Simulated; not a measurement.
Gas-phase electronic energies from the program, PBE0-D4/def2-TZVP geometries. CBS: MP2 limit from def2 TZ/QZ plus the TZ coupled-cluster correction, frozen cores. This one scheme is used for every species. DFT in def2-TZVPP. B3LYP here is the variant with VWN-RPA as its local correlation; programs differ in this. One conformer a species, not always the lowest.

Consider the formal exchange of groups at the Al–Al bond: `[CH3][Al]([NH2])[AlH2]` + `[SiH3][SiH3]` → `[CH3][Al]([NH2])[SiH2][SiH3]` + `[AlH3]`.

**Question.** Is it downhill or uphill in electronic energy at CCSD(T)/CBS, and by how much? (Estimate.)

**Answer.** Computed: Downhill: ΔE = -3.3 kcal/mol.

**Question.** What do these levels give: r2SCAN-D4, ωB97X-V, B3LYP, MP2/def2-TZVPP, HF/def2-QZVPP, CCSD/CBS(def2)? (Best estimate.)

**Answer.** The program gave: r2SCAN-D4 -4.3, ωB97X-V -3.5, B3LYP -2.5, MP2/def2-TZVPP -4.3, HF/def2-QZVPP -1.3, CCSD/CBS(def2) -2.9 kcal/mol.

Largest T1 diagnostic among the species: 0.013.

In def2-TZVPP, CCSD(T) changes the Hartree–Fock value by −1.7 kcal/mol (the triples alone add −0.4 kcal/mol) and MP2 changes it by −2.9 kcal/mol. The D4 term adds −1.4 kcal/mol with B3LYP and −0.9 kcal/mol with PBE0; it sums over pairs of atoms, weighted by their polarisabilities, and B3LYP, whose exchange is more repulsive, gets the larger term.

Wall times of runs on species here (4 to 15 atoms): PBE0-D4/def2-TZVPP single point (4 runs), 0.35 to 3.5 s each on 2 threads, plus one NVIDIA H100 GPU for one of the runs; PBE0-D4/def2-TZVP relaxation (4 runs), 1.1 to 41 s each on 2 threads, plus one NVIDIA H100 GPU for one of the runs. They ran on AMD EPYC 7R13 or Arm Neoverse V2 (where recorded). Some hosts and some GPUs were shared, and the program was a development build.
